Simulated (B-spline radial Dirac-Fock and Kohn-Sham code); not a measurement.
Photoemission from Db⁴⁺ at Ag Lα (2984.4 eV), detector at θ = 45°, φ = 0°

System: dubnium as Db⁴⁺, configuration 1s2 2s2 2p6 3s2 3p6 3d10 4s2 4p6 4d10 4f14 5s2 5p6 5d10 5f14 6s2 6p6 6d1 (predicted ground configuration). These are calculated numbers from a radial atomic solver; the model is Dirac-Hartree-Slater photoionisation with a Latter tail; cross sections with all multipoles, angular parameters from the dipole term and its interference with E2. Thresholds are orbital energies of the model. For linearly polarised light dσ/dΩ = σ/(4π) [1 + β P₂(cos θ) + (δ + γ cos²θ) sin θ cos φ], with θ from the polarisation vector and φ the angle between the beam and the projection of the electron momentum on the plane normal to the polarisation. The dipole factor is 1 + βP₂ and the non-dipole term is the rest of the bracket. Open shells are filled statistically over j.

```
subshell  threshold (eV)  σ (kb)     β      γ       δ  dipole factor  non-dipole term  dσ/dΩ (kb/sr)
      4s          2366.8    11.2  1.06   1.19   0.014          1.265           +0.432           1.51
   4p1/2          2160.1    9.97  0.82   1.04   0.084          1.206           +0.427           1.30
   4p3/2          1651.6    50.8  1.04   0.42   0.026          1.260           +0.168           5.77
   4d3/2          1324.0    71.4  0.90   0.02   0.012          1.226           +0.015           7.05
   4d5/2          1236.1     103  1.21  -0.03   0.010          1.303           -0.004           10.6
   4f5/2           803.4    86.5  1.04   0.18   0.091          1.261           +0.129           9.57
   4f7/2           778.1     107  1.05   0.21   0.093          1.262           +0.139           12.0
      5s           605.1    4.25  1.30   0.89   0.000          1.326           +0.315          0.555
   5p1/2           515.8    4.08  1.44   0.77  -0.032          1.360           +0.251          0.523
   5p3/2           377.4    15.0  1.34   0.24  -0.010          1.336           +0.077           1.69
   5d3/2           245.8    16.4  1.19  -0.03   0.007          1.298           -0.007           1.69
   5d5/2           225.4    22.9  1.41  -0.04   0.008          1.352           -0.010           2.45
   5f5/2           75.16    11.3  1.15   0.29   0.086          1.286           +0.162           1.30
   5f7/2           71.53    13.7  1.13   0.31   0.087          1.283           +0.172           1.59
      6s           131.5    1.00  1.35   0.81  -0.002          1.338           +0.285          0.130
   6p1/2           102.3   0.851  1.52   0.65  -0.033          1.379           +0.208          0.107
   6p3/2           77.31    2.60  1.39   0.20  -0.012          1.348           +0.061          0.291
   6d3/2           44.26   0.171  1.23  -0.04   0.008          1.308           -0.007         0.0177
   6d5/2           42.17   0.231  1.43  -0.04   0.008          1.358           -0.007         0.0248
```
